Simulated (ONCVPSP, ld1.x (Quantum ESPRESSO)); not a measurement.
Pseudopotentials across the periodic table

Generated with ld1.x 7.5 (TM, RRKJ, ultrasoft, PAW), atompaw 4.2 or ONCVPSP 4.0.1. The cutoff is in Ry: for ld1.x and atompaw files where the sum of valence levels is converged to 10 mRy in a Bessel basis, for ONCV files where the hardest occupied wave has 1 mHa per electron of residual kinetic energy. The error is the largest all-electron minus pseudo excitation energy over each file’s own test configurations (ionisations up to +4, promotions, holes and added fractions of an electron), all of which were solved. The labels leave out finer settings (local radius, basis sizes, second energies), which also bear on the numbers. Spin-polarised tests are not counted. The rows are a selection from randomly drawn settings: files with unsolved tests, undetermined cutoffs or missed reference levels are left out.

```tsv
element	potential	cutoff (Ry)	largest error (meV)	bound ghosts
Nb	ONCV, LDA (Perdew-Wang 92), fully relativistic, rc 1.60/1.20/2.30 (spd), local smoothed, core correction yes, reference 4s2 4p6 4d3 5s2, qcut 9/7.1/6.7, projectors 2/2/2	79	+2.5	none
Mo	ONCV, LDA (Perdew-Wang 92), fully relativistic, rc 2.48/1.64/1.64 (spd), local d, core correction yes, reference 4s2 4p6 4d5 5s1, qcut 5.5/5.4/8.4, projectors 2/2/0	41	+8.0	none
Tc	ONCV, LDA (Perdew-Zunger), scalar-relativistic, rc 1.56/1.10/1.18 (spd), local smoothed, core correction no, reference 4s2 4p6 4d5.5 5s1.5, qcut 5.3/6/7.2, projectors 2/2/2	353	-3.3	none
Cd	ONCV, PBE, scalar-relativistic, rc 1.15/1.35/1.80 (spd), local smoothed, core correction yes, reference 4s2 4p6 4d9, qcut 8.5/9.8/9.7, projectors 1/2/2	75	+1377	none
Cd	ONCV, PBE, fully relativistic, rc 1.55/1.30/1.45 (spd), local smoothed, core correction yes, reference 4s2 4p6 4d10 5s1.5 5p0.5, qcut 6.3/12.8/8.8, projectors 2/2/2	96	-4.1	none
I	TM semilocal, PBE, scalar-relativistic, rc 1.75/1.75/1.65 (spd), local p, core correction no, reference 5s2 5p5	35	-88	none
Ir	ONCV, PBE, scalar-relativistic, rc 1.80/1.70/1.75 (spd), local smoothed, core correction yes, reference 5s2 5p6 5d7.5 6s1.5, qcut 7.6/9.4/8.7, projectors 2/1/2	50	-9.7	none
U	ONCV, PBEsol, scalar-relativistic, rc 2.75/2.05/2.55/1.40 (spdf), local smoothed, core correction yes, reference 5f2 6s2 6p6 6d2 7s2, qcut 5.4/4/3.8/13.7, projectors 2/2/1/2	118	-106	none
```

Task: Fill in the row for Mo: TM, PBE, non-relativistic, rc 1.65/1.40/1.75 (spd), local p, core correction yes, reference 4s2 4p6 4d4 5s0 5p0.

Result: cutoff 60 Ry, largest error +384 meV, bound ghosts: none.

Task: Fill in the row for Ta: ONCV, LDA (Perdew-Wang 92), fully relativistic, rc 2.15/2.35/1.95/1.95 (spdf), local f, core correction yes, reference 5s2 5p6 5d3 6s1.75 6p0.25, qcut 6.4/5.9/4.5/5.5, projectors 3/2/1/0.

Result: cutoff 41 Ry, largest error -18 meV, bound ghosts: none.

Cost: 10 timed runs behind this took 3.1 to 9.2 s of wall time each (median 4.9 s), on one thread (processor not recorded).
